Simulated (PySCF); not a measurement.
A scan of MoN with bad points

M06-L; Mo def2-TZVPPD with ECP28, N def2-TZVPPD; scalar-relativistic core potentials (PySCF 2.14); quartet, unpaired electrons σ ↑, δ ↑↑ requested.

```csv
R (Å),E (eV),⟨S²⟩,⟨Lz²⟩,μ (D)
1.387,2.250,3.77,0.00,-1.50
1.452,1.034,3.77,0.00,-1.99
1.516,0.344,3.78,0.00,-2.43
1.565,0.086,3.79,0.00,-2.73
1.613,0.000,3.80,0.00,-3.00
1.661,0.047,3.83,0.00,-3.23
1.726,3.821,3.91,0.00,-0.60
1.807,0.746,4.00,0.00,-3.88
1.903,1.342,4.29,0.00,-4.03
2.032,2.104,4.77,0.00,-4.05
```

The run flagged 1.726 Å: there the SCF missed its convergence threshold, so the fit leaves that out.
